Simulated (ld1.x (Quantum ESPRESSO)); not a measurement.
**Logarithmic derivatives: Tb, PAW**

terbium, PAW, made with ld1.x (Quantum ESPRESSO) 7.5 (LDA (PZ), scalar-relativistic). Core [Kr], reference 4d10 4f9 5s2 5p6 5d0 6s1.5 6p0 (charge +0.5). Waves: 5s (bound): rcut 2.45, rcutus 2.60 bohr; 6s (bound): rcut 2.45, rcutus 2.60 bohr; 5p (bound): rcut 2.05, rcutus 2.75 bohr; 6p (bound, empty): rcut 2.05, rcutus 2.75 bohr; 4d (bound): rcut 0.85, rcutus 0.95 bohr; 5d (bound, empty): rcut 0.85, rcutus 0.95 bohr; 4f (bound): rcut 0.60, rcutus 0.80 bohr; 4f channel at 0.05 Ry: rcut 0.60, rcutus 0.80 bohr. Local part: all-electron potential smoothed inside 2.15 bohr (lloc = -1). Core correction: Bessel-smoothed model core inside 0.60 bohr. Augmentation charge: PSQ, inside the norm-conserving radii.

The phase is arctan(r·u′/u) with u = r·R(r), unwrapped; energies in Ry, scanned from -13 to 5 Ry. A pole is an energy at which the radial function vanishes at the test radius. The pseudo phase is shifted by a multiple of π to meet the all-electron one at the reference energy, and phase errors are pseudo minus all-electron; the curves can meet again beyond the range given. Levels narrower than the energy grid can be missing from the lists of poles.

```tsv
channel	radius (bohr)	reference energy (Ry)	poles, all-electron	poles, pseudo	unbroken range about the reference energy with phases within 0.05 rad	phase error 1 Ry above the reference energy (rad)
s	2.99	-0.47	-3.69, 2.07	-3.69, 2.12	below 4.3	+0.002
p	2.99	-0.24	-1.92, 3.37	-1.96, -1.88, 2.64	-1.7 to 0.4	-0.208
d	2.99	-0.31	0.45	0.45	below 2.4	+0.001
f	2.99	-0.46	-0.43, 3.18	-0.43, 3.19	the whole range	-0.000
```

The ghost test of this file was not conclusive. Its overlap operator is not positive definite in a basis up to 400 Ry (lowest eigenvalue p -0.64), so the file is unfit for use: the generalised eigenproblem breaks down once the basis is large enough, and its test numbers describe a broken file.

Phases in the p channel:

| E (Ry) | all-electron | pseudo |
| --- | --- | --- |
| -13.00 | 1.475 | 4.617 |
| -12.04 | 1.471 | 4.613 |
| -11.08 | 1.466 | 4.608 |
| -10.12 | 1.461 | 4.603 |
| -9.16 | 1.454 | 4.597 |
| -8.20 | 1.447 | 4.590 |
| -7.24 | 1.438 | 4.581 |
| -6.28 | 1.426 | 4.570 |
| -5.32 | 1.410 | 4.556 |
| -4.36 | 1.387 | 4.535 |
| -3.40 | 1.346 | 4.500 |
| -2.44 | 1.153 | 4.349 |
| -1.48 | -1.754 | -1.776 |
| -0.52 | -1.938 | -1.940 |
| 0.44 | -2.622 | -2.695 |
| 1.40 | -4.316 | -4.432 |
| 2.36 | -4.606 | -4.678 |
| 3.32 | -4.709 | -4.780 |
| 4.28 | -4.779 | -4.870 |

Cost: the calculation behind this took 1.5 s of wall time on one thread (processor not recorded).
